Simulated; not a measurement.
Ideal-gas functions of `[OH][In]([F])[F]` at 298.15 K and 1 bar, from a frequency run at PBE0-D4/def2-TZVP.

Molar mass 169.82 g/mol, point group Cs (symmetry number 1), electronic degeneracy 1, moments of inertia 100.402, 107.953, 208.355 u Å². Harmonic wavenumbers (cm⁻¹, unscaled): 108, 129, 143, 300, 596, 617, 645, 873, 3870.

Use S(trans) = R[1.5 ln M + 2.5 ln T − 1.1517]; rotational temperatures θ = 24.2544 K / I; S(rot) = R[ln(√π/σ · √(T³/θAθBθC)) + 1.5]; for each mode x = 1.438777 ν̃/T, S = R[x/(eˣ − 1) − ln(1 − e⁻ˣ)] and H = RT x/(eˣ − 1); 1 cm⁻¹ = 0.0119627 kJ/mol; R = 8.31446 J/(mol·K).

Problem. By hand: the entropy, in J/(mol·K).

Solution. Translation 172.9. Rotation: θ = 0.2416, 0.2247, 0.1164 K, giving 109.3. Vibration, mode by mode: 13.83, 12.39, 11.56, 5.93, 1.91, 1.76, 1.58, 0.65, 0.00, in all 49.6. Electronic 0.0. Sum 331.8 J/(mol·K).

Problem. By hand: H − E and G − E in kJ/mol, counted from the electronic energy.

Solution. Zero-point energy ½ × 7281 × 0.0119627 = 43.6; thermal vibration 7.8; translation, rotation and pV give 4 RT = 9.9. H − E = 61.3 kJ/mol, and G − E = 61.3 − 298.15 × 331.8/1000 = -37.6 kJ/mol.

Vibration gives 15 % of the entropy, 37.8 J/(mol·K) of it from the modes under 150 cm⁻¹: soft modes count most, and the harmonic formula is weakest for them. The sum counts one conformer and one mirror image; others add a mixing term.

Wall times of runs on this molecule (5 atoms): PBE0-D4/def2-TZVP relaxation, 9.5 s; PBE0-D4/def2-TZVP vibrational analysis, 32 s. They ran on 4 threads of Arm Neoverse V1. The hosts were shared with other jobs. The program was a development build.
